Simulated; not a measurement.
W(NMe)2(OH)2 (C2H8N2O2W). The state is a singlet with charge 0. Geometry r2SCAN-D4/def2-SVP.

```xyz
15

C     1.281   -0.802   -2.018
C    -2.067   -0.887    1.140
N     1.114    0.097   -0.931
N    -1.030    0.078    1.025
O    -0.067    2.685   -0.077
O     1.704    0.834    1.906
W     0.424    0.911    0.475
H     1.222   -0.268   -2.985
H     2.272   -1.290   -1.974
H     0.516   -1.600   -2.025
H    -2.020   -1.404    2.116
H    -3.060   -0.405    1.072
H    -2.014   -1.657    0.347
H    -0.909    3.077    0.190
H     2.633    0.630    1.738
```

In the def2 sets W takes a core potential; there is no spin–orbit coupling. B3LYP takes the VWN-RPA correlation.

Q: Estimate the orbital energies around the gap (eV) with PBE-D4/def2-SVP, r2SCAN-D4/def2-TZVP, B3LYP-D4/def2-TZVP, PBE0-D4/def2-TZVP, CAM-B3LYP-D4/def2-TZVP.

A: 
| orbital | PBE-D4/def2-SVP | r2SCAN-D4/def2-TZVP | B3LYP-D4/def2-TZVP | PBE0-D4/def2-TZVP | CAM-B3LYP-D4/def2-TZVP |
| --- | --- | --- | --- | --- | --- |
| HOMO−5 | -8.21 | -8.82 | -9.86 | -10.16 | -11.71 |
| HOMO−4 | -7.25 | -7.85 | -8.86 | -9.14 | -10.66 |
| HOMO−3 | -6.51 | -6.87 | -7.73 | -7.97 | -9.38 |
| HOMO−2 | -6.14 | -6.56 | -7.43 | -7.67 | -9.06 |
| HOMO−1 | -5.72 | -6.09 | -6.90 | -7.11 | -8.45 |
| HOMO | -5.35 | -5.73 | -6.54 | -6.75 | -8.07 |
| LUMO | -1.07 | -1.09 | -0.70 | -0.45 | 0.49 |
| LUMO+1 | -0.87 | -0.88 | -0.48 | -0.23 | 0.79 |
| LUMO+2 | -0.53 | -0.37 | -0.18 | 0.09 | 1.01 |
| LUMO+3 | -0.04 | -0.07 | 0.27 | 0.56 | 1.55 |
| LUMO+4 | 0.17 | 0.30 | 0.56 | 0.85 | 1.75 |
| LUMO+5 | 0.20 | 0.44 | 0.58 | 0.87 | 1.80 |

Wall times with 15 atoms in the input: PBE-D4/def2-SVP single point, 2.2 s; B3LYP-D4/def2-TZVP single point, 5.5 s; PBE0-D4/def2-TZVP single point, 5.5 s; CAM-B3LYP-D4/def2-TZVP single point, 6.5 s; r2SCAN-D4/def2-TZVP single point, 7.5 s. They ran on 4 threads of Arm Neoverse V1. Launch command: `dft run in.yaml --threads 4 --pin off --events-out ev --progress --plain --max-ram 4787MiB`. Each time covers all that its run computed. The hosts were shared, so the times are rough. The program was a development build.
